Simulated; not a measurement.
Someone proposes this structure and relaxes it. Hexafluoroethane (intended: SMILES FC(F)(F)C(F)(F)F), torsions set: F1-C2-C5-F6 = 0 deg.

```xyz
8

F      1.4006    -0.3039    -1.0208
C      0.7675    -0.0676     0.1219
F      1.2517     1.0510     0.6468
F      1.0211    -1.0684     0.9569
C     -0.7674     0.0662    -0.1212
F     -1.0485    -0.0906    -1.4100
F     -1.4318    -0.8525     0.5679
F     -1.1932     1.2659     0.2587
```
Charge 0, spin multiplicity 1.

Level of theory: PBE0-D3(BJ)/def2-TZVP, restricted.

After 4 energy evaluations the energy has fallen by 0.16 kcal/mol and the intended bonds are there. The end point (D3h): first-order saddle, 64i cm⁻¹. The set torsions now read 0°. The lowest imaginary mode moves all six F atoms equally, twisting the two CF3 groups against each other. The symmetry of the start probably held the run here.
Displaced along the imaginary mode, the structure relaxes by a further 3.48 kcal/mol and now the bonds are those of the previous point (now against before: another conformation, F–C–C–F torsions 60° against 0/120°). The end point (D3d): minimum. The set torsions now read -60°.

Final geometry:
Bonds (Å): F1–C2 1.325, C2–F3 1.325, C2–F4 1.325, C2–C5 1.549, C5–F6 1.325, C5–F7 1.325, C5–F8 1.325; angles (°): F1–C2–F3 109.1, F1–C2–F4 109.1, F1–C2–C5 109.8, F3–C2–F4 109.1, F3–C2–C5 109.8, F4–C2–C5 109.8, C2–C5–F6 109.8, C2–C5–F7 109.8, C2–C5–F8 109.8, F6–C5–F7 109.1, F6–C5–F8 109.1, F7–C5–F8 109.1.

Bonds are judged by distance (1.2 times the sum of covalent radii, 1.32 for bridging hydrogen, 1.5 where pieces are held stiffly; atoms across a flat four-ring of two O, N, S or halogen bridges, and doubly bridged s-block atoms, are not joined).
